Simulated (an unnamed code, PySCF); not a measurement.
The pair A = BFH2 (SMILES BF) (first 4 atoms), B = NH3 (SMILES N); geometry from B3LYP-D3(BJ)/def2-TZVP.
(charge 0, multiplicity 1):
```xyz
8

B     -0.126    -0.373     1.437
F      0.937     0.379     0.922
H     -1.221     0.094     1.209
H     -0.026    -1.566     1.253
N      0.058    -0.197     3.094
H      0.008     0.787     3.348
H      0.965    -0.552     3.385
H     -0.666    -0.701     3.598
```

Cores are frozen in the correlated methods. CBS(a, b) extrapolates the correlation energy as X⁻³ and adds the Hartree–Fock energy of set b.

Run with the unnamed code (Gaussian basis) for Hartree–Fock, density functionals and correlated methods; PySCF for the dispersion terms.

The monomers are drawn apart, rigid, along the line of their centres of mass. Counterpoise-corrected interaction energies (kcal/mol):

```
level                                                     R = 2.765 Å  R = 3.436 Å
--------------------------------------------------------  -----------  -----------
PBE/def2-TZVPPD                                              -20.5782      -8.2869
PBE-D3(BJ)/def2-TZVPPD                                       -21.5321      -8.8841
wB97M-V/def2-TZVPPD                                          -20.2071      -8.1368
MP2/CBS(aug-cc-pVDZ, aug-cc-pVTZ) + ΔCCSD(T)/aug-cc-pVDZ     -19.2915      -7.7030
```

Task: R is the distance of the centres of mass. Find the local exponent m of E ∝ R⁻ᵐ between the two points.

Result: 
m = ln(E₁/E₂)/ln(R₂/R₁): PBE/def2-TZVPPD 4.2; PBE-D3(BJ)/def2-TZVPPD 4.1; wB97M-V/def2-TZVPPD 4.2; MP2/CBS(aug-cc-pVDZ, aug-cc-pVTZ) + ΔCCSD(T)/aug-cc-pVDZ 4.2. For scale, two fixed dipoles give m = 3, dipole and quadrupole 4, quadrupoles 5, and dispersion or dipole-induced dipole 6 at long range; at these distances several terms mix, and what is left of overlap and damping shifts m, so it need not match one of them.

The unnamed code is a program for electronic structure.
